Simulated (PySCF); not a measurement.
C2H4Cl (SMILES C[CH-]Cl), charge -1, singlet, at a GFN2-xTB geometry; HF/6-31G*, IEF-PCM(tetrahydrofuran) in PySCF.

Here is a job for PySCF.
```python
from pyscf import gto, scf, solvent

mol = gto.Mole()
mol.atom = '''
    C    -0.042363    0.943018    0.116436
    C     1.460687    0.703025   -0.003663
    Cl   -0.807666   -0.778354    0.014588
    H    -0.369318    1.357038   -0.879022
    H     1.947383    1.686893   -0.015681
    H     1.833947    0.158331    0.870838
    H     1.808367    0.153491   -0.900761
'''
mol.basis = '6-31g*'
mol.charge = -1
mol.spin = 0
mol.verbose = 4
mol.build()

mf = scf.RHF(mol)
mf = mf.PCM()
mf.with_solvent.method = 'IEF-PCM'
mf.with_solvent.eps = 7.4257
mf.with_solvent.vdw_scale = 1.4
mf.kernel()
```

What the program printed (banner, timings and long lists left out):

```
PySCF version 2.14.0

[INPUT] verbose = 4
[INPUT] num. atoms = 7
[INPUT] num. electrons = 34
[INPUT] charge = -1
[INPUT] spin (= nelec alpha-beta = 2S) = 0
[INPUT] symmetry False subgroup None
[INPUT] Mole.unit = angstrom
[INPUT] Symbol           X                Y                Z      unit          X                Y                Z       unit  Magmom
[INPUT]  1 C     -0.042363000000   0.943018000000   0.116436000000 AA   -0.080054467815   1.782045750535   0.220032151040 Bohr   0.0
[INPUT]  2 C      1.460687000000   0.703025000000  -0.003663000000 AA    2.760298383713   1.328524708722  -0.006922066794 Bohr   0.0
[INPUT]  3 Cl    -0.807666000000  -0.778354000000   0.014588000000 AA   -1.526267540123  -1.470875887960   0.027567324705 Bohr   0.0
[INPUT]  4 H     -0.369318000000   1.357038000000  -0.879022000000 AA   -0.697909872872   2.564430160628  -1.661110837467 Bohr   0.0
[INPUT]  5 H      1.947383000000   1.686893000000  -0.015681000000 AA    3.680020529634   3.187765771446  -0.029632795359 Bohr   0.0
[INPUT]  6 H      1.833947000000   0.158331000000   0.870838000000 AA    3.465657556968   0.299202227029   1.645645318864 Bohr   0.0
[INPUT]  7 H      1.808367000000   0.153491000000  -0.900761000000 AA    3.417318362701   0.290055952586  -1.702191593689 Bohr   0.0

nuclear repulsion = 92.2286837624617
number of shells = 28
number of NR pGTOs = 121
number of NR cGTOs = 54
basis = 6-31g*
ecp = {}

******** <class 'pyscf.solvent._attach_solvent.PCMRHF'> ********
method = PCMRHF
initial guess = minao
damping factor = 0
level_shift factor = 0
DIIS = <class 'pyscf.scf.diis.CDIIS'>
diis_start_cycle = 1
diis_space = 8
diis_damp = 0
SCF conv_tol = 1e-09
SCF conv_tol_grad = None
SCF max_cycles = 50
direct_scf = True
direct_scf_tol = 1e-13
******** <class 'pyscf.solvent.pcm.PCM'> (In testing) ********

WARN: PCM is an experimental feature. It is still in testing.
Features and APIs may be changed in the future.

lebedev_order = 29 (302 grids per sphere)
eps = 7.4257
frozen = False
Set gradient conv threshold to 3.16228e-05
Initial guess from minao.
PCM E_diel = -3.47965343516523e-05
Solvent Energy = -3.47965343516523e-05
init E= -537.468312809041
  HOMO = -0.149428746451187  LUMO = 0.0864429858140863  gap/eV = 6.41840
PCM E_diel = -0.081233768536471
Solvent Energy = -0.081233768536471
cycle= 1 E= -537.500544912726  delta_E= -0.0322  |g|= 0.294  |ddm|= 2.26
  HOMO = -0.182450152709394  LUMO = 0.285975986524061  gap/eV = 12.74652
PCM E_diel = -0.0790855467852249
Solvent Energy = -0.0790855467852249
cycle= 2 E= -537.530722180079  delta_E= -0.0302  |g|= 0.0868  |ddm|= 0.53
  HOMO = -0.208391230324466  LUMO = 0.274097417406435  gap/eV = 13.12918
PCM E_diel = -0.0793401909974547
Solvent Energy = -0.0793401909974547
cycle= 3 E= -537.533639916254  delta_E= -0.00292  |g|= 0.0273  |ddm|= 0.184
  HOMO = -0.208420568021082  LUMO = 0.278558832562692  gap/eV = 13.25138
PCM E_diel = -0.0792852790664747
Solvent Energy = -0.0792852790664747
cycle= 4 E= -537.534177713009  delta_E= -0.000538  |g|= 0.00843  |ddm|= 0.101
  HOMO = -0.208234191607061  LUMO = 0.278869546267752  gap/eV = 13.25477
PCM E_diel = -0.0793095109430071
Solvent Energy = -0.0793095109430071
cycle= 5 E= -537.534266863786  delta_E= -8.92e-05  |g|= 0.00378  |ddm|= 0.0486
  HOMO = -0.208687588880543  LUMO = 0.278781783485925  gap/eV = 13.26472
PCM E_diel = -0.0793243020062432
Solvent Energy = -0.0793243020062432
cycle= 6 E= -537.534291525647  delta_E= -2.47e-05  |g|= 0.00151  |ddm|= 0.0289
  HOMO = -0.208582130082807  LUMO = 0.278902257536624  gap/eV = 13.26513
PCM E_diel = -0.0793229407256039
Solvent Energy = -0.0793229407256039
cycle= 7 E= -537.534294880644  delta_E= -3.35e-06  |g|= 0.000543  |ddm|= 0.00944
  HOMO = -0.208641814940589  LUMO = 0.27885002291868  gap/eV = 13.26533
PCM E_diel = -0.0793215863753138
Solvent Energy = -0.0793215863753138
cycle= 8 E= -537.534295263629  delta_E= -3.83e-07  |g|= 0.000175  |ddm|= 0.00265
  HOMO = -0.208618801023343  LUMO = 0.278858378343614  gap/eV = 13.26493
PCM E_diel = -0.0793196207451781
Solvent Energy = -0.0793196207451781
cycle= 9 E= -537.534295305034  delta_E= -4.14e-08  |g|= 4.29e-05  |ddm|= 0.00105
  HOMO = -0.208629500809594  LUMO = 0.278854664045054  gap/eV = 13.26512
PCM E_diel = -0.0793194513878891
Solvent Energy = -0.0793194513878891
cycle= 10 E= -537.53429530688  delta_E= -1.85e-09  |g|= 1.45e-05  |ddm|= 0.000222
  HOMO = -0.208626513588493  LUMO = 0.278856083933052  gap/eV = 13.26508
PCM E_diel = -0.0793193648040703
Solvent Energy = -0.0793193648040703
cycle= 11 E= -537.534295307  delta_E= -1.2e-10  |g|= 3.87e-06  |ddm|= 4.04e-05
  HOMO = -0.208627320267221  LUMO = 0.278855638452151  gap/eV = 13.26509
PCM E_diel = -0.0793193791715757
Solvent Energy = -0.0793193791715757
Extra cycle  E= -537.534295307012  delta_E= -1.11e-11  |g|= 1.83e-06  |ddm|= 1.25e-05
converged SCF energy = -537.534295307012
```
